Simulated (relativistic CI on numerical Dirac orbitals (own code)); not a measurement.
## Mc XCIV: computed level list

Computed by Dirac-Coulomb-Breit CI, KLI orbitals optimised for each configuration, model QED, unscaled Slater integrals (own radial code, finite nucleus).

Configurations in the expansion (outside the closed core [Ne]): 3s2.3p6.3d4, 3s2.3p5.3d5, 3s2.3p4.3d6, 3s.3p6.3d5, 3p6.3d6, 3s2.3p6.3d3.4s, 3s.3p5.3d6, 3s2.3p6.3d3.4p, 3s2.3p6.3d3.4d, 3s2.3p4.3d5.4s, 3s2.3p5.3d4.4s, 3s2.3p6.3d3.4f, 3s2.3p6.3d2.4s2, 3s2.3p4.3d5.4p, 3s2.3p5.3d4.4p, 3s2.3p6.3d2.4s.4p, 3s2.3p6.3d2.4s.4d, 3s2.3p5.3d3.4s2, 3s2.3p6.3d3.5s, 3s2.3p6.3d2.4p2, 3s2.3p6.3d3.5p, 3s2.3p6.3d2.4p.4d, 3s.3p6.3d4.4s, 3s2.3p5.3d3.4s.4p, 3s2.3p6.3d3.5d, 3s2.3p6.3d3.5g, 3p6.3d5.4s. Levels of other configurations are missing.

The lowest level is 3s2.3p6.3d4 3P_0, with 62 % of that term; Hund's rules for 3s2.3p6.3d4 give 5D with J = 0, of which the calculation keeps J, while another term leads.

```tsv
No.	Configuration	Term	J	E (eV)	%	Next component (%)	Landé g	jj configuration (%)
1	3s2.3p6.3d4	3P	0	0.00	62	20 5D		3d3/2^4 (100)
2	3s2.3p6.3d4	5D	1	553.54	50	50 3P	1.471	3d3/2^3 3d5/2 (100)
3	3s2.3p6.3d4	1G	4	569.26	28	26 3F	1.021	3d3/2^3 3d5/2 (100)
4	3s2.3p6.3d4	1D	2	581.16	23	21 3D	1.137	3d3/2^3 3d5/2 (100)
5	3s2.3p6.3d4	3F	3	585.93	33	20 3G	1.056	3d3/2^3 3d5/2 (100)
6	3s2.3p5.3d5	3F°	4	1112.81	32	23 5D°	1.236	3p3/2^3 3d5/2 (100)
7	3s2.3p6.3d4	5D	2	1119.91	63	16 3P	1.345	3d3/2^2 3d5/2^2 (100)
8	3s2.3p6.3d4	5D	0	1122.86	68	26 1S		3d3/2^2 3d5/2^2 (100)
9	3s2.3p6.3d4	3H	4	1123.62	41	29 5D	1.100	3d3/2^2 3d5/2^2 (100)
10	3s2.3p5.3d5	3P°	2	1123.66	23	19 3D°	1.194	3p3/2^3 3d5/2 (100)
11	3s2.3p6.3d4	5D	3	1129.70	45	22 3G	1.180	3d3/2^2 3d5/2^2 (100)
12	3s2.3p6.3d4	3H	5	1129.89	64	35 3G	1.060	3d3/2^2 3d5/2^2 (100)
13	3s2.3p6.3d4	1I	6	1131.69	58	41 3H	1.036	3d3/2^2 3d5/2^2 (100)
14	3s2.3p5.3d5	3D°	3	1141.66	30	16 3F°	1.223	3p3/2^3 3d5/2 (100)
15	3s2.3p6.3d4	3F	3	1146.77	43	28 3G	0.997	3d3/2^2 3d5/2^2 (100)
16	3s2.3p6.3d4	3G	4	1147.22	47	44 1G	1.007	3d3/2^2 3d5/2^2 (100)
17	3s2.3p6.3d4	3D	1	1147.35	49	36 3P	0.979	3d3/2^2 3d5/2^2 (100)
18	3s2.3p6.3d4	3F	2	1153.38	34	29 3P	1.036	3d3/2^2 3d5/2^2 (100)
19	3s2.3p6.3d4	3F	2	1177.48	58	25 3P	0.911	3d3/2^2 3d5/2^2 (100)
20	3s2.3p6.3d4	3F	4	1185.73	64	31 1G	1.142	3d3/2^2 3d5/2^2 (100)
21	3s2.3p5.3d5	3D°	1	1193.46	32	22 3P°	1.035	3p3/2^3 3d5/2 (100)
22	3s2.3p6.3d4	1D	2	1213.86	59	20 3P	1.051	3d3/2^2 3d5/2^2 (100)
23	3s2.3p6.3d4	1S	0	1249.08	66	34 3P		3d3/2^2 3d5/2^2 (99)
24	3s2.3p5.3d5	7P°	4	1656.06	27	27 5D°	1.306	3p3/2^3 3d3/2^3 3d5/2^2 (99)
25	3s2.3p5.3d5	3H°	6	1668.27	42	26 5G°	1.137	3p3/2^3 3d3/2^3 3d5/2^2 (100)
26	3s2.3p5.3d5	3F°	3	1669.40	22	18 5P°	1.273	3p3/2^3 3d3/2^3 3d5/2^2 (100)
27	3s2.3p5.3d5	5F°	5	1669.68	29	27 3G°	1.216	3p3/2^3 3d3/2^3 3d5/2^2 (100)
28	3s2.3p5.3d5	3I°	7	1672.32	49	27 5H°	1.115	3p3/2^3 3d3/2^3 3d5/2^2 (100)
29	3s2.3p5.3d5	3F°	2	1675.14	23	18 5P°	1.138	3p3/2^3 3d3/2^3 3d5/2^2 (100)
30	3s2.3p5.3d5	3P°	1	1680.73	28	25 3D°	1.324	3p3/2^3 3d3/2^3 3d5/2^2 (100)
```

Energies count from the lowest computed level; ° marks odd parity. Filled j subshells are mostly left out of the jj labels.

The mean weight of the leading LS term, summed over parents, in these 30 levels is 43 %, and that of the leading jj configuration (from the same eigenvectors) 100 %, so jj coupling describes them better and the LS labels are nominal.

At this charge energies of transitions that change n are usually good to better than 1 %, and those within a shell (Δn = 0) to a few per cent.

LS names give the leading component of a level, which can be under half, so a name can repeat, a term be missing and a line seem to break the LS rules.

Cost: the run behind this took 19 s of wall time on one thread (processor not recorded).
